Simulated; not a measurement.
Species: Ru14+. Configuration: [Ar] 3d10 4s2.

Method: scalar-relativistic Kohn-Sham, LDA (Slater exchange, Perdew-Wang correlation), spin-unpolarised, spherical densities, finite nucleus; Fermi nuclear charge, rms radius 4.4809 fm; computed with a radial shooting solver on a logarithmic mesh with Libxc functionals.

Energy parts (eV):
part                       energy
total                 -121306.399
kinetic                125473.357
electron-nucleus      -282944.164
Hartree                 39388.423
exchange-correlation    -3224.015

Orbitals (lengths in bohr, moments of r in powers of bohr):
| orbital | occ. | eigenvalue (eV) | <r^2> |
|---|---|---|---|
| 1s | 2 | -22232.58 | 0.001512 |
| 2s | 2 | -3468.759 | 0.02502 |
| 2p | 6 | -3143.094 | 0.01967 |
| 3s | 2 | -859.5121 | 0.1829 |
| 3p | 6 | -752.1039 | 0.1845 |
| 3d | 10 | -579.5530 | 0.1685 |
| 4s | 2 | -341.3312 | 0.8916 |
| 4p | 0 | -305.5570 | 0.9759 |
| 4d | 0 | -250.1315 | 1.126 |
| 4f | 0 | -194.6014 | 1.261 |
| 5s | 0 | -182.8127 | 2.847 |

The highest occupied level is 4s at -341.33 eV. The electron density at the nucleus is 1.122e+05 e/bohr^3 (large components only).

The calculation behind this needed 2.3 s of wall time on one thread (processor not recorded).
